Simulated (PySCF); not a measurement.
PySCF job for C₃H₆OSi, SMILES C1=C[SiH2]CO1, CAM-B3LYP/def2-TZVP. The structure is a stationary point at PBE0-D3(BJ)/def2-SVP. The structure was generated by enumeration, and PubChem lists no compound with its InChIKey, so it may never have been made. The values are those of a single conformer.

```python
import numpy as np
from pyscf import gto, scf, dft, lo
from pyscf.data import radii
from pyscf.prop.polarizability import rks as pol

mol = gto.M(
    atom='''
    C    -0.72778114    1.24393618    0.00000000
    C    -1.34879716    0.04726933    0.00000000
    Si   -0.03830905   -1.25366226    0.00000000
    C     1.30638232    0.11836098    0.00000000
    O     0.60584531    1.37123969   -0.00000000
    H    -1.22286213    2.22127614   -0.00000000
    H    -2.43688032   -0.01082933    0.00000000
    H     0.02789374   -2.13968216    1.20442316
    H     0.02789374   -2.13968215   -1.20442317
    H     1.95734755    0.09643630    0.88817242
    H     1.95734755    0.09643630   -0.88817242
    ''',
    basis='def2-TZVP',
    charge=0,
    spin=0,
    symmetry=True,
    max_memory=1600,
    verbose=4,
)
mf = dft.RKS(mol, xc='cam-b3lyp').density_fit(auxbasis='def2-universal-jkfit')
mf.grids.level = 3
mf.conv_tol = 1e-10
mf.max_cycle = 100
mf.kernel()
mf.analyze()

dm = mf.make_rdm1()
dma, dmb = (dm[0], dm[1]) if dm.ndim == 3 else (dm / 2, dm / 2)
S, Zs, sl = mol.intor('int1e_ovlp'), mol.atom_charges(), mol.aoslice_by_atom()[:, 2:]
def atom_sum(d, blocks=sl):
    return np.array([d[p0:p1].sum() for p0, p1 in blocks])
pop = {'Mulliken': (atom_sum(np.diag(dma @ S)), atom_sum(np.diag(dmb @ S)))}
for name, c in (('lowdin', lo.orth_ao(mol, 'lowdin', pre_orth_ao=None)), ('meta_lowdin', lo.orth_ao(mol, 'meta_lowdin'))):
    c = S @ c
    pop[name] = (atom_sum(np.diag(c.T @ dma @ c)), atom_sum(np.diag(c.T @ dmb @ c)))
orbo = mf.mo_coeff[:, mf.mo_occ > 0]
c = S @ lo.vec_lowdin(lo.iao.iao(mol, orbo), S)
ref = lo.iao.reference_mol(mol).aoslice_by_atom()[:, 2:]
pop['IAO'] = (atom_sum(np.diag(c.T @ dma @ c), ref), atom_sum(np.diag(c.T @ dmb @ c), ref))
for name, (a, b) in pop.items():
    print(name, 'charges', (Zs - a - b).round(4), 'spin', (a - b).round(4))
PS, RS = (dma + dmb) @ S, (dma - dmb) @ S
mayer = np.array([[(PS[a:b, c:d] * PS[c:d, a:b].T + RS[a:b, c:d] * RS[c:d, a:b].T).sum() for c, d in sl] for a, b in sl])
c = S @ lo.orth_ao(mol, 'lowdin', pre_orth_ao=None)
wa, wb = c.T @ dma @ c, c.T @ dmb @ c
wiberg = np.array([[2 * (wa[a:b, e:f]**2 + wb[a:b, e:f]**2).sum() for e, f in sl] for a, b in sl])
for i in range(mol.natm):
    for j in range(i):
        if max(mayer[i, j], wiberg[i, j]) > 0.1:
            print(f'bond order {mol.atom_symbol(j)}{j + 1}-{mol.atom_symbol(i)}{i + 1}: Mayer {mayer[i, j]:.3f}, Wiberg (Lowdin) {wiberg[i, j]:.3f}')
# multipoles about the centre of nuclear charge
Zn = np.array([gto.charge(mol.atom_pure_symbol(i)) for i in range(mol.natm)])
O = Zn @ mol.atom_coords() / Zn.sum()
R = mol.atom_coords() - O
with mol.with_common_orig(O):
    r, rr = mol.intor('int1e_r'), mol.intor('int1e_rr').reshape(3, 3, mol.nao, mol.nao)
dip = (Zs @ R - np.einsum('xij,ij->x', r, dma + dmb)) * 2.541746473
q2 = np.einsum('a,ax,ay->xy', Zs, R, R) - np.einsum('xyij,ij->xy', rr, dma + dmb)
quad = (1.5 * q2 - 0.5 * np.trace(q2) * np.eye(3)) * 1.3450342
print('dipole / D', dip.round(4), 'traceless quadrupole (Buckingham) / D A', quad.round(4))
# charges fitted to the electrostatic potential on shells of 1.4 to 2.0 van der Waals radii
rv = radii.VDW[Zn]
leb = dft.LebedevGrid.MakeAngularGrid(50)[:, :3]
pts = np.vstack([p for s in (1.4, 1.6, 1.8, 2.0) for i in range(mol.natm) for p in [mol.atom_coord(i) + s * rv[i] * leb]
                 for p in [p[(np.linalg.norm(p[:, None] - mol.atom_coords(), axis=2) >= s * rv - 1e-6).all(1)]]])
A = 1 / np.linalg.norm(pts[:, None] - mol.atom_coords(), axis=2)
V = A @ Zs - np.hstack([np.einsum('gij,ij->g', mol.intor('int1e_grids', grids=p), dma + dmb) for p in np.array_split(pts, 40)])
n = mol.natm
esp = np.linalg.solve(np.block([[A.T @ A, np.ones((n, 1))], [np.ones((1, n)), np.zeros((1, 1))]]), np.r_[A.T @ V, mol.charge])[:n]
print('ESP charges', esp.round(4))
p = pol.Polarizability(mf)
p.max_cycle_cphf = 60
try:
    alpha = p.polarizability()
except RuntimeError as err:
    print('polarisability failed:', err)
```

Log of the run:

```
PySCF version 2.14.0

[INPUT] verbose = 4
[INPUT] num. atoms = 11
[INPUT] num. electrons = 46
[INPUT] charge = 0
[INPUT] spin (= nelec alpha-beta = 2S) = 0
[INPUT] symmetry True subgroup None
[INPUT] Mole.unit = angstrom
[INPUT] Symbol           X                Y                Z      unit          X                Y                Z       unit  Magmom
[INPUT]  1 C     -0.727781140000   1.243936180000   0.000000000000 AA   -1.375307033224   2.350698696638   0.000000000000 Bohr   0.0
[INPUT]  2 C     -1.348797160000   0.047269330000   0.000000000000 AA   -2.548857229991   0.089326087792   0.000000000000 Bohr   0.0
[INPUT]  3 Si    -0.038309050000  -1.253662260000   0.000000000000 AA   -0.072393612592  -2.369078324103   0.000000000000 Bohr   0.0
[INPUT]  4 C      1.306382320000   0.118360980000   0.000000000000 AA    2.468704798774   0.223669836035   0.000000000000 Bohr   0.0
[INPUT]  5 O      0.605845310000   1.371239690000   0.000000000000 AA    1.144881709752   2.591267465233   0.000000000000 Bohr   0.0
[INPUT]  6 H     -1.222862130000   2.221276140000   0.000000000000 AA   -2.310874513802   4.197603551631   0.000000000000 Bohr   0.0
[INPUT]  7 H     -2.436880320000  -0.010829330000   0.000000000000 AA   -4.605036403142  -0.020464467813   0.000000000000 Bohr   0.0
[INPUT]  8 H      0.027893740000  -2.139682160000   1.204423160000 AA    0.052711529190  -4.043413276018   2.276029910483 Bohr   0.0
[INPUT]  9 H      0.027893740000  -2.139682150000  -1.204423170000 AA    0.052711529190  -4.043413257121  -2.276029929380 Bohr   0.0
[INPUT] 10 H      1.957347550000   0.096436300000   0.888172420000 AA    3.698850800088   0.182238195466   1.678402625192 Bohr   0.0
[INPUT] 11 H      1.957347550000   0.096436300000  -0.888172420000 AA    3.698850800088   0.182238195466  -1.678402625192 Bohr   0.0

nuclear repulsion = 222.236472126444
point group symmetry = Cs
symmetry origin: [ 1.23243010e-09 -3.28648032e-09 -4.10810033e-10]
symmetry axis x: [ 1.00000000e+00 -7.87156037e-09 -7.35807668e-12]
symmetry axis y: [-7.87156037e-09 -1.00000000e+00 -1.66838414e-10]
symmetry axis z: [ 7.35807537e-12 -1.66838414e-10  1.00000000e+00]
num. orbitals of irrep A' = 131
num. orbitals of irrep A" = 66
number of shells = 81
number of NR pGTOs = 295
number of NR cGTOs = 197
basis = def2-TZVP
ecp = {}


[settings echo left out]
init E= -483.237811538293
HOMO (A") = -0.27580458818746  LUMO (A") = -0.0337320547214892  gap/eV = 6.58713
cycle= 1 E= -482.549990118201  delta_E= 0.688  |g|= 0.557  |ddm|= 2.48
HOMO (A") = -0.230299398586441  LUMO (A') = 0.0505099196099729  gap/eV = 7.64121
cycle= 2 E= -482.536018641091  delta_E= 0.014  |g|= 0.659  |ddm|= 0.661
HOMO (A") = -0.291994129626953  LUMO (A") = 0.0473702572585522  gap/eV = 9.23458
cycle= 3 E= -482.608952608772  delta_E= -0.0729  |g|= 0.0814  |ddm|= 0.373
HOMO (A") = -0.296380670947825  LUMO (A") = 0.0447563826228237  gap/eV = 9.28281
cycle= 4 E= -482.609809988258  delta_E= -0.000857  |g|= 0.0433  |ddm|= 0.0668
HOMO (A") = -0.293946935932667  LUMO (A") = 0.0462478442781498  gap/eV = 9.25717
cycle= 5 E= -482.610227957299  delta_E= -0.000418  |g|= 0.00936  |ddm|= 0.0318
HOMO (A") = -0.293618334268621  LUMO (A") = 0.046900710172654  gap/eV = 9.26600
cycle= 6 E= -482.610247617684  delta_E= -1.97e-05  |g|= 0.00256  |ddm|= 0.00755
HOMO (A") = -0.293956070655415  LUMO (A") = 0.0465378090294246  gap/eV = 9.26531
cycle= 7 E= -482.610249333763  delta_E= -1.72e-06  |g|= 0.00056  |ddm|= 0.0023
HOMO (A") = -0.293863858113474  LUMO (A") = 0.0466281109893734  gap/eV = 9.26526
cycle= 8 E= -482.610249431499  delta_E= -9.77e-08  |g|= 0.000177  |ddm|= 0.000626
HOMO (A") = -0.293879385931232  LUMO (A") = 0.0466126300501211  gap/eV = 9.26526
cycle= 9 E= -482.610249441982  delta_E= -1.05e-08  |g|= 4.63e-05  |ddm|= 0.000231
HOMO (A") = -0.293879689042164  LUMO (A") = 0.046614400886499  gap/eV = 9.26532
cycle= 10 E= -482.610249442847  delta_E= -8.65e-10  |g|= 1.79e-05  |ddm|= 7.33e-05
HOMO (A") = -0.293878802970741  LUMO (A") = 0.0466151497632818  gap/eV = 9.26531
cycle= 11 E= -482.610249442955  delta_E= -1.08e-10  |g|= 5.97e-06  |ddm|= 2.5e-05
HOMO (A") = -0.2938792892859  LUMO (A") = 0.0466149082087197  gap/eV = 9.26532
cycle= 12 E= -482.610249442967  delta_E= -1.16e-11  |g|= 1.51e-06  |ddm|= 8.47e-06
HOMO (A") = -0.293879155359218  LUMO (A") = 0.0466150346204097  gap/eV = 9.26532
Extra cycle  E= -482.610249442968  delta_E= -1.71e-12  |g|= 1.46e-06  |ddm|= 2.99e-06
converged SCF energy = -482.610249442968
**** SCF Summaries ****
Total Energy =                        -482.610249442968325
Nuclear Repulsion Energy =             222.236472126443545
One-electron Energy =                -1103.900758892154045
Two-electron Energy =                  399.054037322742147
Two-electron Coulomb Energy =          447.025833381211953
DFT Exchange-Correlation Energy =      -47.971796058469792
HOMO-LUMO gap [eV] =                     9.265318841102875
Wave-function symmetry = A'
occupancy for each irrep:     A'   A"
[...]
pop of  1 C 1s            1.99989
pop of  1 C 2s            1.04495
pop of  1 C 3s            0.00237
pop of  1 C 4s            0.00139
pop of  1 C 5s            0.00016
pop of  1 C 2px           1.14012
pop of  1 C 2py           1.11634
pop of  1 C 2pz           1.15369
pop of  1 C 3px           0.00243
pop of  1 C 3py           0.00357
pop of  1 C 3pz           0.00847
pop of  1 C 4px           0.00070
pop of  1 C 4py           0.00108
pop of  1 C 4pz           0.00038
pop of  1 C 3dxy          0.00220
pop of  1 C 3dyz          0.00047
pop of  1 C 3dz^2         0.00258
pop of  1 C 3dxz          0.00076
pop of  1 C 3dx2-y2       0.00057
pop of  1 C 4dxy          0.00026
pop of  1 C 4dyz          0.00018
pop of  1 C 4dz^2         0.00021
pop of  1 C 4dxz          0.00012
pop of  1 C 4dx2-y2       0.00058
pop of  1 C 4f-3          0.00018
pop of  1 C 4f-2          0.00002
pop of  1 C 4f-1          0.00044
pop of  1 C 4f+0          0.00041
pop of  1 C 4f+1          0.00072
pop of  1 C 4f+2          0.00004
pop of  1 C 4f+3          0.00093
pop of  2 Si 1s           1.99999
pop of  2 Si 2s           1.99962
pop of  2 Si 3s           1.03540
pop of  2 Si 4s           0.00326
pop of  2 Si 5s           0.00027
pop of  2 Si 2px          1.99983
pop of  2 Si 2py          1.99983
pop of  2 Si 2pz          1.99983
pop of  2 Si 3px          0.65811
pop of  2 Si 3py          0.76596
pop of  2 Si 3pz          0.83972
pop of  2 Si 4px          0.00681
pop of  2 Si 4py          0.00837
pop of  2 Si 4pz          0.00761
pop of  2 Si 5px          0.00114
pop of  2 Si 5py          0.00102
pop of  2 Si 5pz          0.00062
pop of  2 Si 6px          0.00011
pop of  2 Si 6py          0.00011
pop of  2 Si 6pz          0.00007
pop of  2 Si 3dxy         0.00840
pop of  2 Si 3dyz         0.01207
pop of  2 Si 3dz^2        0.00698
pop of  2 Si 3dxz         0.00241
pop of  2 Si 3dx2-y2      0.00121
pop of  2 Si 4dxy         0.00186
pop of  2 Si 4dyz         0.00375
pop of  2 Si 4dz^2        0.00088
pop of  2 Si 4dxz         0.00025
pop of  2 Si 4dx2-y2      0.00137
pop of  2 Si 4f-3         0.00048
pop of  2 Si 4f-2         0.00005
pop of  2 Si 4f-1         0.00129
pop of  2 Si 4f+0         0.00019
pop of  2 Si 4f+1         0.00005
pop of  2 Si 4f+2         0.00048
pop of  2 Si 4f+3         0.00012
pop of  3 C 1s            1.99989
pop of  3 C 2s            1.05409
pop of  3 C 3s            0.00253
pop of  3 C 4s            0.00172
pop of  3 C 5s            0.00018
pop of  3 C 2px           1.09960
pop of  3 C 2py           0.90996
pop of  3 C 2pz           1.14669
pop of  3 C 3px           0.00306
pop of  3 C 3py           0.00431
pop of  3 C 3pz           0.00262
pop of  3 C 4px           0.00037
pop of  3 C 4py           0.00101
pop of  3 C 4pz           0.00031
pop of  3 C 3dxy          0.00289
pop of  3 C 3dyz          0.00184
pop of  3 C 3dz^2         0.00191
pop of  3 C 3dxz          0.00154
pop of  3 C 3dx2-y2       0.00150
pop of  3 C 4dxy          0.00021
pop of  3 C 4dyz          0.00013
pop of  3 C 4dz^2         0.00023
pop of  3 C 4dxz          0.00054
pop of  3 C 4dx2-y2       0.00049
pop of  3 C 4f-3          0.00010
pop of  3 C 4f-2          0.00007
pop of  3 C 4f-1          0.00006
pop of  3 C 4f+0          0.00003
pop of  3 C 4f+1          0.00125
pop of  3 C 4f+2          0.00010
pop of  3 C 4f+3          0.00050
pop of  4 O 1s            1.99994
pop of  4 O 2s            1.59165
pop of  4 O 3s            0.00469
pop of  4 O 4s            0.00041
pop of  4 O 5s            0.00003
pop of  4 O 2px           1.34162
pop of  4 O 2py           1.56125
pop of  4 O 2pz           1.80385
pop of  4 O 3px           0.00500
pop of  4 O 3py           0.00452
pop of  4 O 3pz           0.00435
pop of  4 O 4px           0.00007
pop of  4 O 4py           0.00017
pop of  4 O 4pz           0.00040
pop of  4 O 3dxy          0.00186
pop of  4 O 3dyz          0.00115
pop of  4 O 3dz^2         0.00268
pop of  4 O 3dxz          0.00110
pop of  4 O 3dx2-y2       0.00344
pop of  4 O 4dxy          0.00011
pop of  4 O 4dyz          0.00008
pop of  4 O 4dz^2         0.00026
pop of  4 O 4dxz          0.00005
pop of  4 O 4dx2-y2       0.00011
pop of  4 O 4f-3          0.00005
pop of  4 O 4f-2          0.00002
pop of  4 O 4f-1          0.00013
pop of  4 O 4f+0          0.00015
pop of  4 O 4f+1          0.00020
pop of  4 O 4f+2          0.00003
pop of  4 O 4f+3          0.00036
pop of  5 H 1s            0.86077
pop of  5 H 2s            0.00606
pop of  5 H 3s            0.00303
pop of  5 H 2px           0.00041
pop of  5 H 2py           0.00079
pop of  5 H 2pz           0.00008
pop of  6 H 1s            0.85976
pop of  6 H 2s            0.00404
pop of  6 H 3s            0.00246
pop of  6 H 2px           0.00072
pop of  6 H 2py           0.00004
pop of  6 H 2pz           0.00021
pop of  7 H 1s            1.10571
pop of  7 H 2s            0.00247
pop of  7 H 3s            0.00097
pop of  7 H 2px           0.00005
pop of  7 H 2py           0.00138
pop of  7 H 2pz           0.00272
pop of  8 H 1s            1.10571
pop of  8 H 2s            0.00247
pop of  8 H 3s            0.00097
pop of  8 H 2px           0.00005
pop of  8 H 2py           0.00138
pop of  8 H 2pz           0.00272
pop of  9 H 1s            0.86670
pop of  9 H 2s            0.00400
pop of  9 H 3s            0.00253
pop of  9 H 2px           0.00033
pop of  9 H 2py           0.00016
pop of  9 H 2pz           0.00054
pop of  10 H 1s           0.86670
pop of  10 H 2s           0.00400
pop of  10 H 3s           0.00253
pop of  10 H 2px          0.00033
pop of  10 H 2py          0.00016
pop of  10 H 2pz          0.00054
 [note: PySCF takes these on meta-Lowdin orbitals]
 ** Mulliken atomic charges  **
charge of    0C =      0.13869
charge of    1C =     -0.48622
charge of    2Si =      0.63049
charge of    3C =     -0.23971
charge of    4O =     -0.32974
charge of    5H =      0.12885
charge of    6H =      0.13276
charge of    7H =     -0.11330
charge of    8H =     -0.11330
charge of    9H =      0.12574
charge of   10H =      0.12574
Dipole moment(X, Y, Z, Debye):  0.05661, -0.21827, -0.00000
Mulliken charges [ 0.0591 -0.3455  0.3036 -0.1791 -0.2466  0.1362  0.1266 -0.0513 -0.0513
  0.1242  0.1242] spin [0. 0. 0. 0. 0. 0. 0. 0. 0. 0. 0.]
lowdin charges [-0.277  -0.3313  0.3143 -0.3879  0.2291  0.1379  0.1364 -0.0383 -0.0383
  0.1275  0.1275] spin [0. 0. 0. 0. 0. 0. 0. 0. 0. 0. 0.]
meta_lowdin charges [ 0.1387 -0.4862  0.6305 -0.2397 -0.3297  0.1289  0.1328 -0.1133 -0.1133
  0.1257  0.1257] spin [0. 0. 0. 0. 0. 0. 0. 0. 0. 0. 0.]
IAO charges [ 0.1134 -0.5702  0.7923 -0.3408 -0.3375  0.1595  0.1617 -0.1439 -0.1439
  0.1547  0.1547] spin [0. 0. 0. 0. 0. 0. 0. 0. 0. 0. 0.]
bond order C1-C2: Mayer 1.764, Wiberg (Lowdin) 2.002
bond order C1-Si3: Mayer 0.077, Wiberg (Lowdin) 0.323
bond order C2-Si3: Mayer 1.014, Wiberg (Lowdin) 1.157
bond order C1-C4: Mayer 0.007, Wiberg (Lowdin) 0.212
bond order C2-C4: Mayer -0.012, Wiberg (Lowdin) 0.132
bond order Si3-C4: Mayer 0.959, Wiberg (Lowdin) 1.069
bond order C1-O5: Mayer 1.144, Wiberg (Lowdin) 1.675
bond order C2-O5: Mayer 0.052, Wiberg (Lowdin) 0.208
bond order Si3-O5: Mayer 0.017, Wiberg (Lowdin) 0.124
bond order C4-O5: Mayer 0.893, Wiberg (Lowdin) 1.362
bond order C1-H6: Mayer 0.958, Wiberg (Lowdin) 0.856
bond order C1-H7: Mayer 0.011, Wiberg (Lowdin) 0.120
bond order C2-H7: Mayer 0.948, Wiberg (Lowdin) 0.856
bond order Si3-H8: Mayer 0.951, Wiberg (Lowdin) 0.929
bond order Si3-H9: Mayer 0.951, Wiberg (Lowdin) 0.929
bond order C4-H10: Mayer 0.955, Wiberg (Lowdin) 0.893
bond order C4-H11: Mayer 0.955, Wiberg (Lowdin) 0.893
dipole / D [ 0.0566 -0.2183 -0.    ] traceless quadrupole (Buckingham) / D A [[ 4.4243 -3.6168  0.    ]
 [-3.6168 -1.8987  0.    ]
 [ 0.      0.     -2.5256]]
ESP charges [ 0.163  -0.5411  0.5554 -0.1465 -0.2688  0.1164  0.1886 -0.1366 -0.1366
  0.1031  0.1031]
Isotropic polarizability 61.3983034917
Polarizability anisotropy 20.4855735055
```

Self-consistency was reached.

Cost: about 110 core-seconds (a rough figure).
